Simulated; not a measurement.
Reactions of BH$_{5}$OSi$_{2}$ (`[SiH3][SiH]1BO1`).

Gas-phase electronic energies from the program, PBE0-D4/def2-TZVP geometries. CBS: MP2 limit from def2 TZ/QZ plus the TZ coupled-cluster correction, frozen cores. This one scheme is used for every species, atoms too. Functionals use def2-TZVPP. No spin–orbit coupling; open shells (•) take unrestricted orbitals. Spin–orbit coupling would lower the free atoms: a little for B, O, Si. For Ge, Se outer-core shells are correlated without core-valence functions, so the limit isn't a true one: a few kJ/mol of doubt a bond, and 10 to 20 or more in all where bonds break to atoms. Scalar relativity is left out up to krypton. One conformer a species, not always the lowest.

```
                                                                         reaction  ωB97M-V (kJ/mol)  CCSD/CBS(def2) (kJ/mol)  PBE-D4 (kJ/mol)
                       `[SiH3][SiH]1BO1` + `C=CCN` → `C=CCN[SiH3]` + `B1O[SiH2]1`               -50                      -48              -28
                        `[SiH3][SiH]1BO1` + `OBCCO` → `OC[SiH]1BO1` + `OBC[SiH3]`               -32                      -25              -20
           `[SiH3][SiH]1BO1` + `N[SiH](O)Cl` → `N[SiH](Cl)O[SiH3]` + `B1O[SiH2]1`              -100                     -102              -70
                                      `[SiH3][SiH]1BO1` → `B1O[SiH2]1` + `[SiH2]`               233                      235              258
`[SiH3][SiH]1BO1` + `[SiH3][NH][GeH3]` → `[SiH3][N]([SiH3])[GeH3]` + `B1O[SiH2]1`               -57                      -57              -33
                                    `[SiH3][SiH]1BO1` + H₂S → `S[SiH]1BO1` + SiH₄               -67                      -63              -53
                                     `[SiH3][SiH]1BO1` + H₂ → `B1O[SiH2]1` + SiH₄               -21                      -21                1
                                       `[SiH3][SiH]1BO1` → B• + 5 H• + O• + 2 Si•              3001                     2945             3018
          `[SiH3][SiH]1BO1` + `C=C([SeH])CO` → `C=C([SiH3])[SeH]` + `OC[SiH]1BO1`               -11                       -6               -1
                                    `[SiH3][SiH]1BO1` + NH₃ → `N[SiH]1BO1` + SiH₄               -71                      -67              -45
```

Q: Give the CCSD(T)/CBS values in the same order. (Estimate.)

A: the program gave: -46, -26, -98, 241, -56, -63, -15, 2989, -7, -64 kJ/mol.

Largest T1 diagnostic: 0.017, for `B1O[SiH2]1`.

Wall-clock times of runs on species here (2 to 14 atoms): PBE-D4/def2-TZVPP single point (20 runs), 0.1 to 3.7 s each on 2 to 4 threads, plus one NVIDIA H100 GPU for one of the runs; B97M-V/def2-TZVPP single point (17 runs), 0.15 to 13 s each on 2 to 4 threads, plus one NVIDIA H100 GPU for one of the runs; PBE0-D4/def2-TZVP relaxation (20 runs), 0.15 s to 2.6 min each on 2 to 4 threads, plus one NVIDIA H100 GPU for one of the runs; PBE0-D4/def2-TZVP vibrational analysis (17 runs), 0.15 s to 4.2 min each on 2 to 4 threads, plus one NVIDIA H100 GPU for one of the runs. They ran on various AMD EPYC, Arm Neoverse and Intel Xeon processors (where recorded). Some hosts and some GPUs were shared, so the times are rough. The program was a development build.
